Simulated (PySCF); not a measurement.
## Calculated NMR data

PySCF calculation with NMR shieldings at PBE0/pcSseg-1/GIAO, B3LYP/pcJ-1 coupling constants (spin–dipole term left out of most H,H and C,H couplings) and coordinates at the GFN2-xTB level; relativity neglected, a single conformation, no solvent model, fast rotation and ring inversion assumed for equivalent nuclei.

Shifts are taken against calculated references (same method and geometry level): TMS for ¹H (σref 31.72) and ¹³C (σref 186.93). Multiplet labels drop J under 1 Hz and among equivalent protons, and merge close values. Unscaled 3J(H,H) run several per cent high. Splittings of carbon signals by F and P are missing where no couplings were computed. Where no couplings were computed, multiplicities follow the n + 1 count of equivalent neighbours, and m marks all less simple cases (inequivalent or close neighbours, rings, F or P nearby). Shifts are as computed. Against solution values, carbons near 30 ppm lie about +3 ppm off and those near 130 ppm about +5 ppm. Of 1211 compounds with measured shifts, 218 miss one by over three times the rms of a fit or turn the order of signals round; such compounds aren't used in these exercises.

Compound 1 (C$_{5}$H$_{6}$O). ¹H NMR (500 MHz, computed): δ 7.43 (d, J = 2.4 Hz, 1H), 6.52 (dd, J = 3.9, 2.4 Hz, 1H), 6.28 (dq, J = 3.9, 1.2 Hz, 1H), 2.43 (d, J = 1.2 Hz, 3H). ¹³C{¹H} NMR (computed): δ 157.1 (C), 145.8 (CH), 117.2 (CH), 113.5 (CH), 16.4 (CH3). Structure: 2-methylfuran (Cc1ccco1).

Compound 2 (C$_{5}$H$_{6}$O). ¹H NMR (500 MHz, computed): δ 6.83 (dt, J = 3.3, 1.6 Hz, 1H), 5.73 (dd, J = 3.3, 1.1 Hz, 1H), 5.10 (m, 1H), 5.05 (m, 2H), 4.83 (m, 1H). ¹³C{¹H} NMR (computed): δ 165.3, 157.4, 112.4, 98.6, 77.0. Structure: `C=C1C=COC1`.

Compound 3 (C$_{5}$H$_{3}$FN$_{2}$O). ¹H NMR (500 MHz, computed): δ 10.72 (m, 1H), 9.97 (d, 1H), 7.95 (m, 1H). ¹³C{¹H} NMR (computed): δ 193.5 (CH), 172.8 (C), 157.0 (CH), 128.1 (CH), 120.7 (C). Structure: SMILES c1(C=O)ccnnc1F.

Wall-clock times with 12 atoms in the input: PBE0/pcSseg-1 NMR shielding (3 runs), 10 to 51 s each; B3LYP/pcJ-1 indirect spin-spin coupling (2 runs), 22 to 46 s each. They ran on one thread of Arm Neoverse N1 or Intel Xeon at 2.7 GHz (where recorded). Each time covers all that its run computed. Some hosts were shared, so the times are rough.
